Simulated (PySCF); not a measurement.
Molecule: 2,3-Difluoropyridine, C₅H₃F₂N.

Numbering as in the mapped SMILES `[F:1][c:2]1[cH:3][cH:4][cH:5][n:6][c:7]1[F:8]`; H(Xn) means a hydrogen on atom n.

Spin–spin couplings on one PBE0-D3(BJ)/def2-SVP geometry, PySCF 2.14, gas phase, non-relativistic, equivalent pairs averaged (spin–dipole term only in couplings to heteroatoms); isotopes 19F, 13C, 1H; functional B3LYP.

**Question.** How do the couplings (Hz) change with the basis set? Times are CPU seconds on 1 thread of an Arm Neoverse V2, shared host. Far from the basis limit: pcJ-0, 6-31G*, def2-TZVP, cc-pVTZ.

**Answer.** 
```tsv
basis set	functions	1J(F1,C2)	1J(C7,F8)	1J(C5,H(C5))	1J(C4,H(C4))	1J(C3,H(C3))	1J(C2,C7)	1J(C2,C3)	core-s
pcJ-0	113	-426.5	-410.0	173.5	159.2	156.8	67.8	59.6	11
6-31G*	118	-201.0	-190.4	183.3	163.4	165.7	105.5	95.2	14
pcJ-1	246	-333.3	-304.3	192.2	174.3	171.5	92.0	76.9	45
def2-TZVP	266	-363.5	-332.2	182.9	165.5	162.3	94.3	77.2	44
cc-pVTZ	282	-326.6	-291.5	172.3	156.7	154.1	101.5	82.0	47
```

The Fermi-contact term samples the wavefunction at the nucleus, which is why sets with added tight s functions (names with J) are made for couplings.
